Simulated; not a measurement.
Mn(bpy)Cl2 (C10H8Cl2MnN2), relaxed as a sextet with UKS PBE-D4/def2-SVP, starting from the GFN2-xTB geometry. Force threshold 0.03 eV/Å.

Start:

```xyz
23

Mn   -1.054    0.036    2.343
N    -1.242   -0.887    0.377
C    -2.164   -1.796    0.042
C    -2.247   -2.369   -1.208
C    -1.320   -1.984   -2.177
C    -0.364   -1.050   -1.848
C    -0.332   -0.502   -0.560
C     0.645    0.491   -0.135
C     1.642    1.001   -0.977
C     2.532    1.939   -0.504
C     2.418    2.367    0.820
C     1.418    1.829    1.599
N     0.546    0.917    1.154
H    -2.863   -2.066    0.827
H    -3.011   -3.097   -1.424
H    -1.354   -2.409   -3.169
H     0.358   -0.743   -2.587
H     1.717    0.662   -1.997
H     3.303    2.336   -1.145
H     3.094    3.100    1.229
H     1.291    2.132    2.633
Cl   -0.420   -1.267    3.855
Cl   -2.592    1.362    2.855
```

| step | energy (eV) | largest force component (eV/Å) | SCF passes |
| --- | --- | --- | --- |
| 1 | -69796.4014 | 1.748 | 47 |
| 2 | -69796.7588 | 0.390 | 28 |
| 3 | -69796.7929 | 0.140 | 28 |
| 4 | -69796.7960 | 0.080 | 25 |
| 5 | -69796.7965 | 0.038 | 25 |
| 6 | -69796.7970 | 0.021 | 25 |
| 7 | -69796.8000 | 0.173 | 28 |
| 8 | -69796.8064 | 0.262 | 27 |
| 9 | -69796.8230 | 0.225 | 25 |
| 10 | -69796.8444 | 0.243 | 26 |
| 11 | -69796.8664 | 0.209 | 26 |
| 12 | -69796.8838 | 0.148 | 27 |
| 13 | -69796.8903 | 0.184 | 27 |
| 14 | -69796.8974 | 0.104 | 23 |
| 15 | -69796.9004 | 0.060 | 25 |
| 16 (rejected) | -69796.8994 | 0.173 | 24 |
| 17 | -69796.9023 | 0.018 | 24 |

Force components are those of the run's own axes.

End:

```tsv
atom	x (Å)	y (Å)	z (Å)
Mn1	-1.034	0.036	2.294
N2	-1.301	-0.786	0.314
C3	-2.210	-1.744	0.044
C4	-2.219	-2.448	-1.162
C5	-1.219	-2.171	-2.111
C6	-0.251	-1.206	-1.817
C7	-0.317	-0.519	-0.589
C8	0.657	0.508	-0.167
C9	1.542	1.161	-1.047
C10	2.415	2.129	-0.541
C11	2.370	2.443	0.829
C12	1.451	1.771	1.639
N13	0.636	0.810	1.162
H14	-2.931	-1.955	0.851
H15	-2.992	-3.208	-1.349
H16	-1.185	-2.717	-3.066
H17	0.566	-1.004	-2.524
H18	1.528	0.930	-2.121
H19	3.114	2.649	-1.213
H20	3.031	3.205	1.264
H21	1.327	2.012	2.707
Cl22	-1.383	-1.898	3.381
Cl23	-1.595	2.002	3.224
```

By distances, no bond broke or formed. The bond that changes most is Mn1–Cl23, from 2.09 to 2.25 Å (atoms count from 1).

The force fell under the threshold at step 6, but the optimiser went on and released 0.105 eV more. No frequencies were taken in this run, so the end may be a saddle point.

Run time 65 s (2 threads of AMD EPYC 7R13 on a shared host and a share (18 GiB) of an NVIDIA H100 80GB HBM3), peak host memory 0.99 GiB.
